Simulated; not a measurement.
Task: Species: At VIII. Configuration: [Xe] 4f14 5d10. Method: non-relativistic Kohn-Sham, LDA (Slater exchange, Perdew-Wang correlation), spin-unpolarised, spherical densities, point nucleus; relativity is left out, which matters for an element this heavy; computed with a radial shooting solver on a logarithmic mesh with Libxc functionals. Some entries of the table are withheld. Estimate them.

orbital,occ.,eigenvalue (hartree),<r> (bohr)
1s,2,-3130.491,0.01781
2s,2,-534.8941,0.07477
2p,6,-516.1229,0.06310
3s,2,-132.1020,0.1875
3p,6,-123.0623,(1)
3d,10,-106.1281,0.1550
4s,2,-32.86432,0.4069
4p,6,-28.83291,(2)
4d,10,-21.34922,0.4094
4f,14,-11.11668,0.4092
5s,2,-8.45997,0.8764
5p,6,-7.02512,0.9270
5d,10,-4.60503,(3)
6s,0,-3.12887,1.846
6p,0,-2.68428,2.006

Result: 
(1) 3p <r> (bohr): 0.1782
(2) 4p <r> (bohr): 0.4083
(3) 5d <r> (bohr): 1.075

Run time: the calculation behind this needed 0.13 s (wall time) on one thread (processor not recorded).
